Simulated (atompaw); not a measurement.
**LDA (PW92) PAW (atompaw) dataset for phosphorus, scalar-relativistic all-electron reference.**

P (Z = 15), PAW, made with atompaw 4.2.0.5 (LDA (PW92), scalar-relativistic). Core [Ne], reference 3s2 3p2 (charge +1). Waves: 3s (bound): rc 1.35 bohr; 3s channel at -0.6 Ry: rc 2.10 bohr; 3p (bound): rc 2.10 bohr; 3p channel at -0.5 Ry: rc 2.10 bohr. Local part: troulliermartins scheme with l = 2 at 0.5 Ry, radius 1.85 bohr. Core correction: smooth core density matched at 1.10 bohr. Augmentation charge: besselshape compensation charge, radius 1.90 bohr; PAW radius 2.10 bohr; waves and projectors: custom polynom2 7 10 vanderbiltortho.

All-electron outer shells of the reference configuration (LDA (PW92), scalar-relativistic, ld1.x):

```json
{"shell": "3s", "level (eV)": "-23.32", "outermost node (bohr)": "0.65", "outermost maximum (bohr)": "1.54"}
{"shell": "3p", "level (eV)": "-14.30", "outermost node (bohr)": "0.64", "outermost maximum (bohr)": "1.74"}
```

Results:

```json
{
  "Cutoffs needed": "18 Ry and 25 Ry (the cutoffs (Ry, on a coarse ladder) from which the occupation-weighted sum of valence levels, in a spherical-Bessel basis at the reference potential, stays within 10 and 1 mRy of its value at 400 Ry)",
  "Ghost test": "no extra level below or beside the all-electron valence levels (s, p, d, f tested) (spherical-Bessel basis up to 400 Ry, 20 bohr box)",
  "Lowest eigenvalue of the overlap operator": "0.03 (s channel)",
  "Overlap eigenvalues printed by atompaw (projector basis)": "0.00283, 0.861, 32.1, 1.23e+04",
  "Share of each valence orbital outside the PAW sphere": "3s 30 %, 3p 45 %"
}
```

Generation and tests took about 0.75 s on one core of a shared server CPU.
